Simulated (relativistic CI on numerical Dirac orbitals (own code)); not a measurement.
## Calculated levels, Rn²²⁺

Computed by Dirac-Coulomb-Breit CI, orbitals from a KLI potential per configuration, a model potential for QED, unscaled Slater integrals (own radial code, finite nucleus).

Configurations in the expansion (outside the closed core [Kr] 4d10): 4f¹⁴5s²5p², 4f¹⁴5s5p³, 4f¹⁴5s²5p5d, 4f¹⁴5s5p²5d, 4f¹⁴5s²5p5f, 4f¹³5s²5p³, 4f¹⁴5s5p²5f, 4f¹⁴5s²5p5g, 4f¹⁴5p³5d, 4f¹⁴5s²5p6s, 4f¹⁴5s5p5d², 4f¹⁴5s5p²5g, 4f¹⁴5s²5d5f, 4f¹³5s²5p²5d, 4f¹⁴5s²5p6p, 4f¹⁴5p³6s, 4f¹⁴5s5p²6s, 4f¹⁴5s²5p6d, 4f¹⁴5s5p5d6s, 4f¹⁴5s²5f6s, 4f¹⁴5p⁴, 4f¹³5p⁵, 4f¹⁴5s²5d², 4f¹⁴5s5d³, 4f¹⁴5s5d²5f, 4f¹⁴5p²5d², 4f¹⁴5p5d³, 4f¹⁴5p5d²5f, 4f¹³5p³5d², 4f¹⁴5s²5f², 4f¹⁴5s5d5f², 4f¹⁴5s5f³, 4f¹⁴5s²5d6s, 4f¹⁴5s5d²6s, 4f¹⁴5s5d5f6s, 4f¹⁴5p²5f², 4f¹⁴5p5d5f², 4f¹⁴5p5f³, 4f¹³5p³5f², 4f¹⁴5s²5g², 4f¹⁴5s5d5g², 4f¹⁴5s5f5g², 4f¹⁴5p³5f, 4f¹³5p⁴5f, 4f¹⁴5s²6s², 4f¹⁴5s5d6s², 4f¹⁴5s5f6s². Double excitations out of closed p, d and f shells are left out; levels of such configurations are missing from the list, as are those of other unlisted configurations, and high levels can miss mixing partners. These lack a partner that the ground configuration has and come out too high: 4f¹³5s²5p²5d, 4f¹⁴5s5p²5g, 4f¹⁴5s²5p5g, 4f¹⁴5s²5p6s, 4f¹⁴5s²5p6p.

The lowest level is 4f¹⁴5s²5p² ³P0, with 71 % of that term; Hund's rules for 4f¹⁴5s²5p² give ³P with J = 0, in agreement.

| No. | Configuration | Term | J | E (cm⁻¹) | % | Next component (%) | Lifetime (s) | jj configuration (%) |
| --- | --- | --- | --- | --- | --- | --- | --- | --- |
| 1 | 4f¹⁴5s²5p² | ³P | 0 | 0 | 71 | 28 ¹S |  | 5p1/2^2 (99) |
| 2 | 4f¹⁴5s²5p² | ³P | 1 | 318080 | 99 | 1 4f¹⁴5s5p²5d ³P | 2.53e-06 | 5p1/2 5p3/2 (99) |
| 3 | 4f¹⁴5s²5p² | ¹D | 2 | 337233 | 62 | 37 ³P | 3.48e-05 | 5p1/2 5p3/2 (99) |
| 4 | 4f¹⁴5s²5p² | ³P | 2 | 670249 | 62 | 37 ¹D | 1.30e-06 | 5p3/2^2 (98) |
| 5 | 4f¹⁴5s²5p² | ¹S | 0 | 712452 | 70 | 28 ³P | 9.66e-07 | 5p3/2^2 (98) |
| 6 | 4f¹⁴5s5p³ | ³P° | 2 | 745886 | 43 | 35 ⁵S° | 9.04e-11 | 5s 5p3/2 (95) |
| 7 | 4f¹⁴5s5p³ | ³D° | 1 | 813116 | 39 | 22 ¹P° | 6.66e-12 | 5s 5p3/2 (92) |
| 8 | 4f¹⁴5s²5p5d | ³F° | 2 | 1001669 | 70 | 20 ¹D° | 2.50e-10 | 5p1/2 5d3/2 (95) |
| 9 | 4f¹⁴5s5p³ | ⁵S° | 2 | 1031396 | 42 | 36 ³D° | 6.53e-10 | 5s 5p1/2 5p3/2^2 (80) |
| 10 | 4f¹⁴5s5p³ | ³D° | 3 | 1066316 | 64 | 15 4f¹⁴5s²5p5d ³F° | 1.24e-10 | 5s 5p1/2 5p3/2^2 (64) |
| 11 | 4f¹⁴5s²5p5d | ³D° | 1 | 1076788 | 50 | 22 ¹P° | 1.30e-12 | 5p1/2 5d3/2 (84) |
| 12 | 4f¹⁴5s5p³ | ³P° | 0 | 1118601 | 96 | 4 4f¹⁴5s²5p5d ³P° | 1.00e-11 | 5s 5p1/2 5p3/2^2 (96) |
| 13 | 4f¹⁴5s²5p5d | ³P° | 2 | 1124815 | 34 | 21 4f¹⁴5s5p³ ³D° | 3.50e-12 | 5p1/2 5d5/2 (70) |
| 14 | 4f¹⁴5s²5p5d | ³F° | 3 | 1130181 | 46 | 33 4f¹⁴5s5p³ ³D° | 5.07e-12 | 5p1/2 5d5/2 (62) |
| 15 | 4f¹⁴5s5p³ | ³P° | 1 | 1151629 | 50 | 18 ³D° | 4.88e-12 | 5s 5p1/2 5p3/2^2 (89) |
| 16 | 4f¹⁴5s5p³ | ¹D° | 2 | 1168168 | 61 | 8 ³D° | 2.81e-12 | 5s 5p1/2 5p3/2^2 (77) |
| 17 | 4f¹⁴5s5p³ | ³S° | 1 | 1175022 | 40 | 24 ³D° | 2.23e-12 | 5s 5p1/2 5p3/2^2 (90) |
| 18 | 4f¹³5s²5p³ | ³G | 5 | 1249870 | 51 | 27 ⁵F | 1.57e+01 | 4f7/2^7 5p3/2 (99) |
| 19 | 4f¹³5s²5p³ | ³D | 2 | 1254049 | 33 | 26 ¹D | 1.90e-08 | 4f7/2^7 5p3/2 (97) |
| 20 | 4f¹³5s²5p³ | ³F | 3 | 1260676 | 37 | 25 ³D | 5.04e-08 | 4f7/2^7 5p3/2 (99) |
| 21 | 4f¹³5s²5p³ | ³F | 4 | 1270097 | 49 | 19 ⁵F | 1.72e-06 | 4f7/2^7 5p3/2 (99) |
| 22 | 4f¹³5s²5p³ | ³D | 1 | 1301235 | 59 | 26 ⁵F | 1.87e-08 | 4f5/2^5 4f7/2^8 5p3/2 (99) |
| 23 | 4f¹³5s²5p³ | ³G | 4 | 1314870 | 26 | 23 ¹G | 1.12e-06 | 4f5/2^5 4f7/2^8 5p3/2 (99) |
| 24 | 4f¹³5s²5p³ | ³F | 2 | 1321643 | 51 | 21 ⁵F | 3.07e-08 | 4f5/2^5 4f7/2^8 5p3/2 (96) |
| 25 | 4f¹³5s²5p³ | ³F | 3 | 1328482 | 34 | 28 ³G | 2.82e-07 | 4f5/2^5 4f7/2^8 5p3/2 (99) |
| 26 | 4f¹⁴5s²5p5d | ³D° | 2 | 1391097 | 52 | 13 ³P° | 1.65e-12 | 5p3/2 5d3/2 (75) |
| 27 | 4f¹⁴5s²5p5d | ³P° | 1 | 1394291 | 51 | 33 ³D° | 1.66e-12 | 5p3/2 5d3/2 (88) |
| 28 | 4f¹⁴5s²5p5d | ¹D° | 2 | 1394525 | 44 | 16 ³P° | 8.81e-12 | 5p3/2 5d5/2 (55) |
| 29 | 4f¹⁴5s²5p5d | ³P° | 0 | 1400201 | 95 | 4 4f¹⁴5s5p³ ³P° | 1.71e-12 | 5p3/2 5d3/2 (95) |
| 30 | 4f¹⁴5s²5p5d | ³F° | 3 | 1401825 | 37 | 31 ³D° | 1.65e-12 | 5p3/2 5d3/2 (86) |

Energies count from the lowest computed level; ° marks odd parity; lifetimes are radiative, by E1, M1, E2, M2, E3 decay to levels of this space only. Filled j subshells are mostly left out of the jj labels.

The mean weight of the leading LS term, summed over parents, in these 30 levels is 54 %, and that of the leading jj configuration (from the same eigenvectors) 89 %, so jj coupling describes them better and the LS labels are nominal.

At this charge energies of transitions that change n are usually good to better than 1 %, and those within a shell (Δn = 0) to a few per cent.

LS names give the leading component of a level, which can be under half, so a name can repeat, a term be missing and a line seem to break the LS rules.

Cost: the run behind this took 25 s of wall time on one thread of AMD EPYC 7R43 (Zen 3). The host was shared with other jobs.
